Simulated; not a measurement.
Program: an electronic-structure code.

input.yaml

```yaml
crystal:
  periodic: [false, false, false]
  atoms:
    - { symbol: B, position_ang: [-1.068974, -0.363211, -1.669029] }
    - { symbol: C, position_ang: [-0.216767, -0.03581, -0.417994] }
    - { symbol: C, position_ang: [-0.146576, -0.681911, 0.7858] }
    - { symbol: Si, position_ang: [1.09499, 0.627762, 1.238872] }
    - { symbol: O, position_ang: [0.662442, 1.063194, -0.376867] }
    - { symbol: H, position_ang: [-1.006589, 0.315324, -2.660652] }
    - { symbol: H, position_ang: [-1.797745, -1.321156, -1.618448] }
    - { symbol: H, position_ang: [-0.693953, -1.570358, 1.093731] }
    - { symbol: H, position_ang: [2.526632, 0.254435, 1.383611] }
    - { symbol: H, position_ang: [0.72964, 1.660431, 2.243877] }
basis:
  gaussian: { orbitals: def2-SVP }
hamiltonian:
  xc: b3lyp
  dispersion: d4
neb:
  order_check: false
  images: 7
  f_tol: 0.05
  max_iterations: 8
  final_atoms:
    - { symbol: B, position_ang: [-0.7503666, -0.36786703, -1.55364239] }
    - { symbol: C, position_ang: [-0.12640034, -0.09409377, -0.20201598] }
    - { symbol: C, position_ang: [-0.2929266, -0.59557371, 1.05249383] }
    - { symbol: Si, position_ang: [1.23976001, 0.1764722, 1.86720472] }
    - { symbol: O, position_ang: [0.9267728, 0.90453083, -0.04285782] }
    - { symbol: H, position_ang: [-0.32287212, 0.16502737, -2.55061953] }
    - { symbol: H, position_ang: [-1.66730144, -1.14520626, -1.62102066] }
    - { symbol: H, position_ang: [-1.05921708, -1.33708411, 1.28589375] }
    - { symbol: H, position_ang: [1.58557373, 0.8744609, -0.7549211] }
    - { symbol: H, position_ang: [0.55007763, 1.36803357, 2.52238618] }
  initial_path: idpp
  relax_end_points: true
```

Run as:

```bash
$ dft run input.yaml --threads 2 --pin off --max-ram 3072MiB --backend cpu --events-out ev --progress --plain --runs-dir out
```

Problem. What happens when this is run?

Solution. The input was rejected before any iteration.

```
Error: invalid value for `basis.gaussian`: such a run doesn't read neb.relax_end_points; remove what it names
```

Cost: the B3LYP-D4/def2-SVP path search behind this (10 atoms in its input) lasted 0.02 s of wall time on 2 threads of Arm Neoverse V2. The host was shared with other jobs. The program was a development build.
